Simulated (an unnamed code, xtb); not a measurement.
# Isomers of C5H7NO3 in order of energy

7 gas-phase structures of C5H7NO3, from a drawn sample of its isomers (lower ones may exist). Each was relaxed with GFN2-xTB; where two conformers were screened, the lower at r2SCAN-D4/def2-SVP is listed:

A. `C=NC1COC(=O)OC1`, a singlet
B. `O=CO[C@@H]1CCNC1=O`, a singlet
C. `COC(=O)/C=C/C(N)=O`, a singlet
D. `CC(=O)O/C=C\NC=O`, a singlet
E. `CC(=O)N/C=C/OC=O`, a singlet
F. `C=C(OC=O)C(=O)NC`, a singlet
G. `COC(=O)OCCC#N`, a singlet

Q: Make a reasoned guess at their ranking by r2SCAN-D4/def2-SVP single-point energy.

A: Calculated order at r2SCAN-D4/def2-SVP: B (0.0), C (29.3), D (42.2), E (60.4), F (73.3), G (85.4), A (130.5) kJ/mol.

Energies above the lowest of each column, in kJ/mol; the last columns are at B3LYP-D3(BJ)/def2-SVP geometries and were run for some of them only (a dash: not run or not comparable):

```
structure  GFN2-xTB  HF/STO-3G  r2SCAN-D4/def2-SVP  B3LYP-D3(BJ)/def2-SVP  CCSD(T)/def2-SVP + ΔMP2/def2-TZVPP
        B       0.0        0.0                 0.0                    0.0                                 0.0
        C     100.3      158.6                29.3                   25.7                                25.1
        D      72.8      145.3                42.2                   36.4                                47.4
        E      76.6      158.8                60.4                   53.4                                   –
        F     107.2      185.6                73.3                   63.8                                   –
        G      86.3        4.9                85.4                      –                                   –
        A      64.9       64.5               130.5                      –                                   –
```

Every level run on B puts it lowest or level with the lowest. Flexible structures stand in one conformer each, not always the lowest. Frequencies (GFN2-xTB) were run for B, C, D alone. ΔMP2 is the change of the MP2 energy from the smaller to the larger basis.

Over these structures GFN2-xTB departs from r2SCAN-D4/def2-SVP by 29.2 kJ/mol on average once a common shift is removed. The r2SCAN-D4/def2-SVP energy: about 2.7 s on a shared host (unnamed code).

Hardware used for the timed runs behind this: 4 threads of Arm Neoverse V1. The machines were shared, and the unnamed code was a development build.
